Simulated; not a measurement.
Results of a calculation; reference values are marked as such.
Ionisation of Rn, [Rn], to Rn+, [Hg] 6p5, under several functionals. Scalar-relativistic Kohn-Sham, spin-polarised, spherical densities, finite nucleus; open shells are filled with parallel spins first (spin-orbit coupling, left out, can overturn this in heavy ions); a radial shooting solver on a logarithmic mesh with Libxc functionals.

| functional | E(Rn) (hartree) | Exc (hartree) | IE (eV) | -e(HOMO) (eV) | <r> HOMO (bohr) | IE error (eV) |
|---|---|---|---|---|---|---|
| PBEsol | -23541.3416 | -413.4269 | 11.624 | 7.741 | 2.474 | +0.875 |
| XLYP | -23549.7046 | -421.7266 | 11.454 | 7.566 | 2.492 | +0.706 |
| revPBE | -23547.8318 | -419.8976 | 11.534 | 7.670 | 2.477 | +0.786 |
| SCAN | -23551.0185 | -421.1180 | 11.863 | 8.054 | 2.462 | +1.115 |
| SOGGA | -23540.6667 | -412.7489 | 11.536 | 7.660 | 2.474 | +0.787 |
| exchange-only PBE | -23542.0934 | -414.0831 | 10.585 | 6.800 | 2.515 | -0.163 |
| OLYP | -23555.3213 | -427.6527 | 11.434 | 7.573 | 2.468 | +0.685 |
| PBE | -23547.3841 | -419.4428 | 11.588 | 7.717 | 2.479 | +0.839 |
| exchange-only r2SCAN | -23544.8792 | -414.6963 | 10.942 | 7.224 | 2.487 | +0.193 |

NIST Atomic Spectra Database: 10.749 eV (measured). Closest: exchange-only PBE. The Delta-SCF values span 1.28 eV, the total energies 14.65 hartree. The highest occupied level is 6p. Open shells are spherical and high-spin; term and fine-structure splittings are not resolved. Spin-orbit splitting is averaged out at the scalar-relativistic level.

Time and hardware: 18 timed runs behind this took 0.27 to 0.52 s of wall time each (median 0.34 s), on one thread of Intel Xeon Platinum 8488C. The hosts were shared, so the times are rough.
